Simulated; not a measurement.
The numbers below are computed, except where a source is named.
Species: the chromium ion Cr2+. Configuration: [Ar] 3d3 4p1 (not the ground configuration).

Level of theory: scalar-relativistic Kohn-Sham, PBEsol, spin-polarised, spherical densities, finite nucleus; open shells are filled with parallel spins first; Fermi nuclear charge, rms radius 3.6452 fm (a radial shooting solver on a logarithmic mesh with Libxc functionals).

Energy parts (hartree):
total: -1048.29253
kinetic: 1058.86269
electron-nucleus: -2480.15019
Hartree: 419.75364
exchange-correlation: -46.75867

Orbitals (lengths in bohr, moments of r in powers of bohr; <r^-3> diverges for s and p1/2):
orbital  occ.  eigenvalue (hartree)      <r>   <1/r>  <r^-3>
1s up       1             -216.9448  0.06360   23.86       -
1s down     1             -216.9436  0.06360   23.86       -
2s up       1             -25.62040   0.2936   5.042       -
2s down     1             -25.56877   0.2932   5.050       -
2p up       3             -21.71369   0.2603   4.945   360.7
2p down     3             -21.67333   0.2598   4.952   361.7
3s up       1              -3.82401   0.8890   1.589       -
3s down     1              -3.69561   0.8906   1.584       -
3p up       3              -2.76418   0.9398   1.461   45.20
3p down     3              -2.63704   0.9426   1.455   44.74
3d up       3              -1.13460    1.123   1.155   3.902
3d down     0              -1.00961    1.138   1.144   3.835
4p up       1              -0.60307    2.945  0.4437   4.851

The highest occupied level is 4p up at -16.410 eV. The configuration is held as typed, so some empty levels lie below it. The spin density at the nucleus is -0.906 e/bohr^3 (1s -0.066, 2s -1.403, 3s 0.563). Summed over all electrons, <r^2> = 23.36 bohr^2, which gives a Langevin (diamagnetic) susceptibility term of -18.5 x 10^-6 cm^3/mol. The density falls to 0.001 e/bohr^3 at r = 3.96 bohr. The electron density at the nucleus is 1.148e+04 e/bohr^3 (large components only).

The run behind this needed 0.17 s of wall time on one thread (processor not recorded).
